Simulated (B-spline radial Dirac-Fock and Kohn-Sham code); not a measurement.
# Ionisation of each subshell: Cm⁸²⁺

System: curium as Cm⁸²⁺, 1s2 2s2 2p6 3s2 3p2; nuclear rms radius 5.8153 fm (A = 247).

Method: Dirac-Fock ΔSCF + Breit + QED. Computed with a radial finite-basis atomic code. No correlation. Energies are counted from the vacuum level.

All terms are in eV, carry their sign (relaxation lowers the binding energy) and add up to the binding energy; ⟨r⟩ is the mean radius of the orbital in the initial state.

```tsv
subshell	−ε (Koopmans)	relaxation	Breit	self-energy	vacuum polarisation	binding energy	⟨r⟩ (bohr)
K (1s)	137362.1	-35.98	-544.71	-408.12	108.55	136481.9	0.013
L1 (2s)	32484.5	-6.24	-67.53	-70.67	18.18	32358.3	0.052
L2 (2p1/2)	31700.2	-9.71	-112.19	-8.46	2.58	31572.5	0.042
L3 (2p3/2)	26841.8	-6.15	-54.63	-7.32	-0.44	26773.3	0.052
M1 (3s)	13050.2	-0.61	-17.12	-19.16	4.91	13018.3	0.129
M2,3 (3p)	11910.4	-0.61	-18.00	-2.79	0.20	?	0.135
```

Problem. Which binding energy belongs in the row of M2,3 (3p)?

Solution. 11889.2 eV, the sum of the terms in that row (to rounding).

For the deepest level, K (1s), the Breit terms make up -0.399 % of the binding energy, QED -0.219 % and orbital relaxation -0.026 %.

Spin-orbit splittings: 2p 4799.2 eV.

Going to the tabulated ground configuration of the next ion removes an electron from M2,3 (3p), computed at 11889.2 eV. NIST lists 12740 ± 170 eV as the ionisation energy of this species (theoretical), +850.76 eV from the computed value. Where a p, d or f shell is open in either ion the computed value averages over both j values and all terms, while the table refers to the lowest levels; that difference holds spin-orbit splitting (largest in heavy or highly charged ions), term energies where several electrons share open shells, and correlation, and it can reach 10 % or more.
